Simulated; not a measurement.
Reactions of `C[Si]([AlH2])([SiH3])Cl`.

Computed with an electronic-structure code on PBE0-D4/def2-TZVP structures; ΔE is electronic, products minus reactants. CCSD(T)/CBS is the MP2 limit (def2-TZVPP, def2-QZVPP) plus CCSD(T) − MP2 in def2-TZVPP, frozen cores. This one scheme is used for every species. DFT in def2-TZVPP. Each species was taken in one conformer, which may not be the lowest.

```csv
reaction,B2PLYP (eV)
`C[Si]([AlH2])([SiH3])Cl` + `OB(O)O` → `OB(O)O[SiH3]` + `C[SiH]([AlH2])Cl`,-0.91
`C[Si]([AlH2])([SiH3])Cl` + HCl → `C[Si]([SiH3])(Cl)Cl` + `[AlH3]`,-1.07
`C[Si]([AlH2])([SiH3])Cl` + H₂ → `C[SiH]([AlH2])Cl` + SiH₄,-0.24
`C[Si]([AlH2])([SiH3])Cl` + `BB(C)C` → `BB(C)C[SiH3]` + `C[SiH]([AlH2])Cl`,-0.04
`C[Si]([AlH2])([SiH3])Cl` → `C[SiH]([AlH2])Cl` + `[SiH2]`,2.44
`C[Si]([AlH2])([SiH3])Cl` + CH₄ → `C[Si](C)([SiH3])Cl` + `[AlH3]`,0.04
`C[Si]([AlH2])([SiH3])Cl` + `[F][Al]([SH])[Cl]` → `C[S][Al]([F])[Cl]` + `[AlH2][SiH]([SiH3])Cl`,0.62
```

Problem. Give the CCSD(T)/CBS values in the same order. (Best estimate.)

Solution. The program gave: -0.84, -1.03, -0.13, -0.04, 2.52, 0.04, 0.65 eV.

Largest T1 diagnostic: 0.014, for `[SiH2]`.

Wall times of runs on species here: PBE0-D4/def2-TZVP vibrational analysis (13 runs), 0.15 s to 4.3 min each. They ran on 2 to 4 threads of Arm Neoverse V1 or Arm Neoverse V2 (where recorded). Some shared hosts; development build.
